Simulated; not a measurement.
Computed with an electronic-structure code on PBE0-D4/def2-TZVP structures; ΔE is electronic, products minus reactants. CCSD(T)/CBS adds triple-zeta CCSD(T) − MP2 to the extrapolated MP2 energy (def2 sets, frozen cores). DFT in def2-TZVPP. For Br outer-core shells are correlated without core-valence functions, which leaves a few kJ/mol of doubt a bond. Scalar relativity is left out up to krypton. Each species was taken in one conformer, which may not be the lowest.

Reaction (formal exchange of groups at a C–Al bond): `[CH3][Al]([NH2])[CH]=O` + `BrC(Br)Br` → `CC(Br)(Br)Br` + `[NH2][AlH][CH]=O`

CCSD(T)/CBS gives +0.27 eV.

Task: Another level gave +0.39 eV. Which?
A. PBE/def2-TZVPP
B. SCS-MP2/def2-TZVPP
C. B2PLYP/def2-TZVPP
D. CCSD/def2-TZVPP

Result: A. PBE 0.39, CCSD/def2-TZVPP 0.30, SCS-MP2/def2-TZVPP 0.23, B2PLYP 0.34 eV.

Largest T1 diagnostic among the species: 0.015.

In def2-TZVPP, CCSD(T) changes the Hartree–Fock value by −0.10 eV (the triples alone add −0.03 eV) and MP2 changes it by −0.15 eV. The D4 term adds −0.09 eV with B3LYP and −0.04 eV with PBE0; it sums over pairs of atoms, weighted by their polarisabilities, and B3LYP, whose exchange is more repulsive, gets the larger term.

B3LYP here is the variant with VWN-RPA as its local correlation; programs differ in this.

CCSD(T)/CBS has its own doubt, a few kJ/mol and more with outer-core shells, so smaller differences from it don't rank the levels.

Wall-clock times of runs on species here (5 to 11 atoms): PBE0-D4/def2-TZVPP single point (4 runs), 2.5 to 13 s each on 2 to 4 threads; PBE0-D4/def2-TZVP vibrational analysis (3 runs), 96 s to 1.9 min each on 2 to 4 threads, plus one NVIDIA H100 GPU for one of the runs. They ran on AMD EPYC 7R13 or Arm Neoverse V1. The hosts and some GPUs were shared with other jobs. The program was a development build.
